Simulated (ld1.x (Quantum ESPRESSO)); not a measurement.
**PBE PAW dataset for Mn, scalar-relativistic all-electron reference.**

ld1.x (Quantum ESPRESSO) 7.5 was run on this input:

```
&input
   title='Mn', zed=25., rel=1, dft='PBE', iswitch=3,
   config='[Ar] 3d5 4s2 4p0',
   nld=3, rlderiv=2.00, eminld=-8.0, emaxld=5.0, deld=0.04
 /
 &inputp
   pseudotype=3, lpaw=.true., tm=.true., lloc=-1, rcloc=1.50,
   nlcc=.true., new_core_ps=.true.,
   which_augfun='BESSEL', rmatch_augfun=1.40,
   file_pseudopw='Mn.UPF', file_wfcaegen='ae.wfc', file_wfcncgen='nc.wfc', file_beta='beta', file_chi='chi', file_wfcusgen='us.wfc'
 /
6
3S  1  0   2.00   0.00  1.40  1.65  0.0
4S  2  0   2.00   0.00  1.40  1.65  0.0
3P  2  1   6.00   0.00  1.30  1.60  0.0
4P  3  1   0.00   0.00  1.30  1.60  0.0
3D  3  2   5.00   0.00  1.70  1.85  0.0
3D  3  2   0.00   1.50  1.70  1.85  0.0
 &test
   configts(1)='3s2 3p6 3d5 4s2 4p0'
 /
```

Command:

```bash
ld1.x < Mn.in > Mn.out
```

The program printed (shortened: banner, matrices, multipoles, cross overlaps and the repeated all-electron block are left out):

```
Program LD1 v.7.5
     --------------------------- All-electron run ----------------------------

     Mn
     scalar relativistic calculation

     atomic number is 25.00
     dft =PBE   lsd =0 sic =0 latt =0  beta=0.20 tr2=1.0E-14
     Exchange-correlation= PBE
                           (   1   4   3   4   0   0   0)
     mesh =1187 r(mesh) = 100.09544 a.u. xmin = -7.00 dx = 0.01250
     1 Ry =  13.60569312 eV, c = 137.03599908

     n l     nl                  e(Ry)          e(Ha)          e(eV)
     1 0     1S 1( 2.00)      -472.5632      -236.2816     -6429.5493
     2 0     2S 1( 2.00)       -54.6792       -27.3396      -743.9485
     2 1     2P 1( 6.00)       -46.3180       -23.1590      -630.1890
     3 0     3S 1( 2.00)        -6.3120        -3.1560       -85.8792
     3 1     3P 1( 6.00)        -4.0125        -2.0063       -54.5931
     3 2     3D 1( 5.00)        -0.4977        -0.2488        -6.7709
     4 0     4S 1( 2.00)        -0.3753        -0.1877        -5.1069
     4 1     4P 1( 0.00)        -0.1007        -0.0504        -1.3704

     final scf error:  4.0E-15 reached in  30 iterations

     Etot =   -2316.594182 Ry,   -1158.297091 Ha,  -31518.869530 eV

     Ekin =    2342.158424 Ry,    1171.079212 Ha,   31866.688766 eV
     Encl =   -5530.002709 Ry,   -2765.001355 Ha,  -75239.519833 eV
     Eh   =     975.096519 Ry,     487.548260 Ha,   13266.864008 eV
     Exc  =    -103.846416 Ry,     -51.923208 Ha,   -1412.902472 eV

     normalization and overlap integrals

     s(1S/1S) =  1.000000  <r> =   0.0609  <r2> =    0.0050  r(max) =   0.0400
     s(2S/2S) =  1.000000  <r> =   0.2794  <r2> =    0.0922  r(max) =   0.2331
     s(2P/2P) =  1.000000  <r> =   0.2471  <r2> =    0.0751  r(max) =   0.1885
     s(3S/3S) =  1.000000  <r> =   0.8515  <r2> =    0.8370  r(max) =   0.7361
     s(3P/3P) =  1.000000  <r> =   0.9042  <r2> =    0.9647  r(max) =   0.7547
     s(3D/3D) =  1.000000  <r> =   1.2233  <r2> =    2.0288  r(max) =   0.7642
     s(4S/4S) =  1.000000  <r> =   3.0940  <r2> =   11.1372  r(max) =   2.5058
     s(4P/4P) =  1.000000  <r> =   4.5354  <r2> =   24.7127  r(max) =   3.4251

     ------------------------ End of All-electron run ------------------------

     --------------------- Generating PAW atomic setup --------------------

      Generating local potential from pseudized AE potential:
      Matching radius rcloc =   1.5000

      Local pseudo, rcloc= 1.501 Estimated cut-off energy=    11.02 Ry

      Computing core charge for nlcc:

       r > 0.42 : true rho core
      Core charge pseudized with two Bessel functions
      Integrated core pseudo-charge :   6.88
      Wfc-us  3S rcutus= 1.659  Estimated cut-off energy=    20.43 Ry
      Wfc-us  4S rcutus= 1.659  Estimated cut-off energy=    42.20 Ry
      Wfc-us  3P rcutus= 1.618  Estimated cut-off energy=    32.60 Ry
      Wfc-us  4P rcutus= 1.618  Estimated cut-off energy=    61.64 Ry
      Wfc-us  3D rcutus= 1.833  Estimated cut-off energy=    34.70 Ry
      Wfc-us  3D rcutus= 1.833  Estimated cut-off energy=    63.83 Ry

     Required augmentation: BESSEL   radius:    1.400000
     Suggested rho cutoff for augmentation:  49.94 Ry

     Estimated PAW energy = -285.836899 Ryd

     ------------------- End of pseudopotential generation -------------------

     Computing logarithmic derivative in   1.98853
     Computing logarithmic derivative in   1.98853
     Computing the partial wave expansion
     R is outside the sphere for l=    0 j= 0.00
     R is outside the sphere for l=    0 j= 0.00
     R is outside the sphere for l=    1 j= 0.00
     R is outside the sphere for l=    1 j= 0.00
     R is outside the sphere for l=    2 j= 0.00
     R is outside the sphere for l=    2 j= 0.00

     ---------------------- Testing the pseudopotential ----------------------

     Mn
     scalar relativistic calculation

     atomic number is 25.00   valence charge is 15.00
     dft = SLA  PW   PBX  PBC   lsd =0 sic =0 latt =0  beta=0.20 tr2=1.0E-14
     mesh =1187 r(mesh) = 100.09544 xmin = -7.00 dx = 0.01250

     n l     nl             e AE (Ry)        e PS (Ry)    De AE-PS (Ry)
     1 0     3S   1( 2.00)       -6.31200       -6.31197       -0.00003
     2 1     3P   1( 6.00)       -4.01252       -4.01249       -0.00003
     3 2     3D   1( 5.00)       -0.49765       -0.49763       -0.00002
     2 0     4S   1( 2.00)       -0.37535       -0.37535       -0.00000
     3 1     4P   1( 0.00)       -0.10072       -0.10072       -0.00000

     eps = 2.4E-15  iter =  6

     Etot =   -2316.594182 Ry,   -1158.297091 Ha,  -31518.869530 eV
     Etotps =  -285.836893 Ry,    -142.918446 Ha,   -3889.009046 eV

     Ekin =     237.586475 Ry,     118.793238 Ha,    3232.528674 eV
     Encl =    -594.688001 Ry,    -297.344000 Ha,   -8091.142444 eV
     Ehrt =     175.111149 Ry,      87.555574 Ha,    2382.508551 eV
     Ecxc =    -103.846516 Ry,     -51.923258 Ha,   -1412.903827 eV
     (Ecc =     -32.746037 Ry,     -16.373019 Ha,    -445.532534 eV)

     ---------------------- End of pseudopotential test ----------------------
```

The ghost test of this file was not conclusive. Its overlap operator is not positive definite in a basis up to 400 Ry (lowest eigenvalue s -0.07), so the file is unfit for use: the generalised eigenproblem breaks down once the basis is large enough, and its test numbers describe a broken file.

Generation and configuration tests took about 1.6 s on one core of a shared server CPU.

Transferability test of the new file with ld1.x, input:

```
&input
   title='Mn', zed=25., rel=1, dft='PBE', iswitch=2,
   config='[Ar] 3d5 4s2 4p0'
 /
 &test
   file_pseudo='Mn.UPF', nconf=8,
   configts(1)='3s2 3p6 3d5 4s2 4p0',
   configts(2)='3s2 3p6 3d5 4s1 4p0',
   configts(3)='3s2 3p6 3d5 4s0 4p0',
   configts(4)='3s2 3p6 3d4 4s0 4p0',
   configts(5)='3s2 3p6 3d4 4s2 4p1',
   configts(6)='3s2 3p6 3d5 4s1.5 4p0',
   configts(7)='3s2 3p6 3d5 4s0 4p1',
   configts(8)='3s2 3p6 3d5 4s1 4p1'
 /
```

```bash
ld1.x < Mn.test.in > Mn.test.out
```

Pseudopotential blocks of its output, shortened (energy terms left out; the distinct warnings before each block abridged to one line each):

```
     ---------------------- Testing the pseudopotential ----------------------

     n l     nl             e AE (Ry)        e PS (Ry)    De AE-PS (Ry)
     1 0     3S   1( 2.00)       -6.31200       -6.31197       -0.00003
     2 1     3P   1( 6.00)       -4.01252       -4.01249       -0.00003
     3 2     3D   1( 5.00)       -0.49765       -0.49763       -0.00002
     2 0     4S   1( 2.00)       -0.37535       -0.37535       -0.00000
     3 1     4P   1( 0.00)       -0.10072       -0.10072       -0.00000

     eps = 2.4E-15  iter =  6

     Etot =   -2316.594182 Ry,   -1158.297091 Ha,  -31518.869530 eV
     Etotps =  -285.836893 Ry,    -142.918446 Ha,   -3889.009046 eV

     ---------------------- End of pseudopotential test ----------------------

          ---------------------- Testing the pseudopotential ----------------------

     n l     nl             e AE (Ry)        e PS (Ry)    De AE-PS (Ry)
     1 0     3S   1( 2.00)       -6.91644       -6.91618       -0.00027
     2 1     3P   1( 6.00)       -4.61791       -4.61784       -0.00006
     3 2     3D   1( 5.00)       -1.09569       -1.09560       -0.00009
     2 0     4S   1( 1.00)       -0.87298       -0.87286       -0.00012
     3 1     4P   1( 0.00)       -0.52869       -0.52879        0.00010

     eps = 3.5E-15  iter = 11

     Etot =   -2315.975618 Ry,   -1157.987809 Ha,  -31510.453542 eV
     Etotps =  -285.218312 Ry,    -142.609156 Ha,   -3880.592829 eV
     dEtot_ae =       0.618564 Ry
     dEtot_ps =       0.618581 Ry,   Delta E=      -0.000017 Ry

     ---------------------- End of pseudopotential test ----------------------

          ---------------------- Testing the pseudopotential ----------------------

     n l     nl             e AE (Ry)        e PS (Ry)    De AE-PS (Ry)
     1 0     3S   1( 2.00)       -7.62193       -7.62077       -0.00116
     2 1     3P   1( 6.00)       -5.32345       -5.32283       -0.00062
     3 2     3D   1( 5.00)       -1.78734       -1.78665       -0.00068
     2 0     4S   1( 0.00)       -1.42860       -1.42793       -0.00067
     3 1     4P   1( 0.00)       -1.02115       -1.02186        0.00072

     eps = 3.5E-15  iter = 14

     Etot =   -2314.829120 Ry,   -1157.414560 Ha,  -31494.854637 eV
     Etotps =  -284.072059 Ry,    -142.036029 Ha,   -3864.997257 eV
     dEtot_ae =       1.765062 Ry
     dEtot_ps =       1.764834 Ry,   Delta E=       0.000228 Ry

     ---------------------- End of pseudopotential test ----------------------

          BEWARE! Errors in PS-KS equations
     Warning: n=1, l=0 expected 0 nodes, found 1
     Warning: n=2, l=0 expected 1 nodes, found 3
     Warning: n=2, l=1 expected 0 nodes, found 1
     ---------------------- Testing the pseudopotential ----------------------

     n l     nl             e AE (Ry)        e PS (Ry)    De AE-PS (Ry)
     1 0     3S   1( 2.00)       -8.95436       -8.22742       -0.72693  !
     2 1     3P   1( 6.00)       -6.63637       -5.92107       -0.71530  !
     3 2     3D   1( 4.00)       -3.02839       -3.87806        0.84967  !
     2 0     4S   1( 0.00)       -2.21721       -2.21721        0.00000
     3 1     4P   1( 0.00)       -1.72124       -1.72124        0.00000

     eps = 4.3E-16  iter = 16

     Etot =   -2312.438988 Ry,   -1156.219494 Ha,  -31462.335241 eV
     Etotps =  -144.374460 Ry,     -72.187230 Ha,   -1964.314598 eV
     dEtot_ae =       4.155194 Ry
     dEtot_ps =     141.462433 Ry,   Delta E=    -137.307239 Ry

     ---------------------- End of pseudopotential test ----------------------
```

The test run then stopped with an error in new_paw_hamiltonian: “negative rho”.
